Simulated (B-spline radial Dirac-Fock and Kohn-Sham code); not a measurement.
## X-ray scattering factor of Pa⁷⁰⁺

System: the Pa⁷⁰⁺ ion, [Ar] 3d3.

The computed values come from a radial finite-basis atomic code: relativistic Hartree-Fock (Dirac-Fock) wave functions, averaged over the configuration. f₀ is the Fourier transform of the spherical electron density, S the Waller-Hartree incoherent function, and s = sin θ/λ. The electron scattering factor follows from the Mott-Bethe formula f_e = 0.023934 Å⁻¹·(Z − f₀)/s².

| s (Å⁻¹) | f₀ | S | f_e (Å) |
| --- | --- | --- | --- |
| 0 | 21.000 | 0.000 | – |
| 0.08 | 20.987 | 0.013 | 261.827 |
| 0.1 | 20.979 | 0.020 | 167.587 |
| 0.12 | 20.970 | 0.029 | 116.395 |
| 0.15 | 20.954 | 0.046 | 74.510 |
| 0.18 | 20.934 | 0.066 | 51.758 |
| 0.22 | 20.901 | 0.099 | 34.664 |
| 0.26 | 20.862 | 0.138 | 24.833 |
| 0.32 | 20.791 | 0.208 | 16.410 |
| 0.38 | 20.706 | 0.292 | 11.651 |
| 0.46 | 20.571 | 0.424 | 7.966 |
| 0.56 | 20.369 | 0.622 | 5.391 |
| 0.68 | 20.080 | 0.903 | 3.671 |
| 0.82 | 19.682 | 1.286 | 2.539 |
| 0.99 | 19.120 | 1.818 | 1.755 |
| 1.2 | 18.325 | 2.554 | 1.208 |
| 1.45 | 17.268 | 3.508 | 0.839 |
| 1.76 | 15.854 | 4.741 | 0.581 |
| 2.12 | 14.173 | 6.157 | 0.409 |
| 2.57 | 12.171 | 7.802 | 0.286 |
| 3.11 | 10.103 | 9.517 | 0.200 |
| 3.76 | 8.222 | 11.196 | 0.140 |
| 4.54 | 6.753 | 12.752 | 0.098 |

f₀ starts at the number of electrons, 21, and has fallen to half at s ≈ 3.01 Å⁻¹. The sum of ⟨r²⟩ over the electrons is 0.2790 bohr². For an ion f_e diverges as s goes to zero, because of the net charge.
